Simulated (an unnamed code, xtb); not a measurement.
Relative energy of two structures of AgB2GeH

Structure a is a singlet given by its coordinates and structure b is a singlet given by its coordinates. Both are isolated molecules in the gas phase, relaxed with PBE0-D3(BJ)/def2-SVP.

a (Å):

```yaml
atoms:
  - { symbol: Ag, position_ang: [-0.0670, -1.7471, 0.5477] }
  - { symbol: B, position_ang: [-1.1106, 0.1596, 0.2222] }
  - { symbol: B, position_ang: [0.2251, 0.6465, 0.8108] }
  - { symbol: Ge, position_ang: [-1.7799, 0.0661, 2.0339] }
  - { symbol: H, position_ang: [1.2482, 1.1302, 1.2047] }
```

Close contacts (Å): Ag1–B2 2.20, Ag1–B3 2.43, Ag1–Ge4 2.90, B2–B3 1.54, B2–Ge4 1.93, B3–H5 1.20.

b (Å):

```xyz
5

Ag    0.7510    1.1483    0.6476
B    -1.1633    0.0505    1.2433
B    -0.1155   -1.0011    0.8468
Ge   -1.7332    1.8660    1.5120
H     0.6840   -1.8383    0.5428
```

Close contacts (Å): Ag1–B2 2.29, Ag1–B3 2.33, Ag1–Ge4 2.73, B2–B3 1.54, B2–Ge4 1.92, B3–H5 1.20.

Energies in hartree; the thermal terms are from PBE0-D3(BJ)/def2-SVP harmonic frequencies (ideal gas, rigid rotor, one conformer each, 400 K, 1 atm) and include the zero-point energy:

|  | a | b |
| --- | --- | --- |
| E, CCSD(T)/def2-TZVP | −2272.291634 | −2272.284205 |
| zero-point energy | 0.015926 | 0.015424 |
| H(400 K) − E | 0.025236 | 0.025146 |
| G(400 K) − E | −0.028925 | −0.030235 |

Problem. Work out ΔE, ΔE₀, ΔH and ΔG for a → b in kcal/mol (1 Eh = 627.51 kcal/mol) and the equilibrium ratio [b]/[a].

Solution. 1. ΔE = −2272.284205 − (−2272.291634) = +0.007429 Eh = +4.66 kcal/mol.
2. ΔE₀ = ΔE + ΔZPE = +0.007429 + (−0.000502) Eh = +4.35 kcal/mol.
3. ΔH = ΔE + (−0.000090) Eh = +4.61 kcal/mol.
4. ΔG = ΔE + (−0.001310) Eh = +3.84 kcal/mol, so ΔS = (ΔH − ΔG)/T = +8.0 J/(mol K).
5. kT = 1.2667 mEh, so K = [b]/[a] = exp(−ΔG/kT) = exp(−4.83) ≈ 0.008.

Structure a is favoured at this temperature. An error of 1 kcal/mol in ΔG would change K by a factor of 3.5. Mirror images and further conformers aren't counted.

Other levels gave ΔE = +5.2 (PBE0-D3(BJ)/def2-SVP); +8.9 (HF/def2-TZVP); +2.9 (MP2/def2-TZVP) kcal/mol. The correlated steps freeze 11 core orbitals; the filled d shell of Ge is correlated; the last core shell of Ag is correlated, in a basis made for valence electrons. Atoms past krypton carry core potentials in the def2 sets, without spin–orbit terms. Programs: unnamed code.
